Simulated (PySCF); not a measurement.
Screening by computed properties: pick the candidate that meets the target.

Each SMILES stands for a single optimised conformer of the isolated species, non-relativistic unless stated; the electronic structure was computed with PySCF and density fitting.

The conformers computed, where there is a choice (atom-mapped SMILES and torsion angles):
- `[CH3:1][Si@@H:2]([Cl:3])[C:4]#[C:5][SiH2:6][N:7]([SiH3:8])[SiH3:9]`: C5–Si6–N7–Si8 150°
- `[CH:1]#[C:2][Si@H:3]([CH2:4][SiH3:5])[N:6]([SiH3:7])[SiH2:8][Cl:9]`: C2–Si3–C4–Si5 -179°, C2–Si3–N6–Si7 67°, Si3–N6–Si8–Cl9 -86°
- `[CH:1]#[C:2][Si@@:3]([SiH3:4])([Cl:5])[Si@@H:6]([NH2:7])[SiH2:8][CH3:9]`: C2–Si3–Si6–N7 146°, Si3–Si6–Si8–C9 -122°, H–N7–Si6–Si3 63°, H–N7–Si6–Si3 -162°
- `[N:1]#[C:2][SiH2:3]/[CH:4]=[C:5]1[CH:6]=[CH:7][C:8]/1=[CH:9]/[F:10]`: C2–Si3–C4–C5 178°
- `[CH2:1]=[CH:2][C:3](=[CH2:4])[SiH2:5][C@@H:6]([Cl:7])[CH2:8][F:9]`: C1–C2–C3–C4 179°, C2–C3–Si5–C6 -83°, C3–Si5–C6–Cl7 -56°, Si5–C6–C8–F9 61°

Task: Wanted: HOMO–LUMO gap below 5.6 eV (PBE0/pcSseg-1) and dipole moment above 2.2 D (PBE0/pcSseg-1), at GFN2-xTB geometries. Which candidate meets both?
A. `C=CC(=C)[SiH2][C@@H](Cl)CF`
B. `N#C[SiH2]/C=C1C=CC/1=C/F`
C. `C#C[Si@H](C[SiH3])N([SiH3])[SiH2]Cl`
D. `C[Si@@H](Cl)C#C[SiH2]N([SiH3])[SiH3]`
E. `C#C[Si@@]([SiH3])(Cl)[Si@@H](N)[SiH2]C`

Result: B. Computed values:
```csv
species,HOMO–LUMO gap,dipole moment
N#C[SiH2]/C=C1C=CC/1=C/F,5.53 eV,6.12 D
C#C[Si@@]([SiH3])(Cl)[Si@@H](N)[SiH2]C,5.73 eV,2.44 D
C=CC(=C)[SiH2][C@@H](Cl)CF,5.92 eV,0.68 D
C[Si@@H](Cl)C#C[SiH2]N([SiH3])[SiH3],6.72 eV,1.83 D
C#C[Si@H](C[SiH3])N([SiH3])[SiH2]Cl,7.50 eV,2.04 D
```

Timing: 5 timed runs behind this (PBE0/pcSseg-1 NMR shielding; inputs of 16 to 21 atoms) took 70 s to 2.3 min of wall time each (median 88 s), on one thread of Arm Neoverse N1 or Arm Neoverse V2. The hosts were shared with other jobs, which can slow a run.
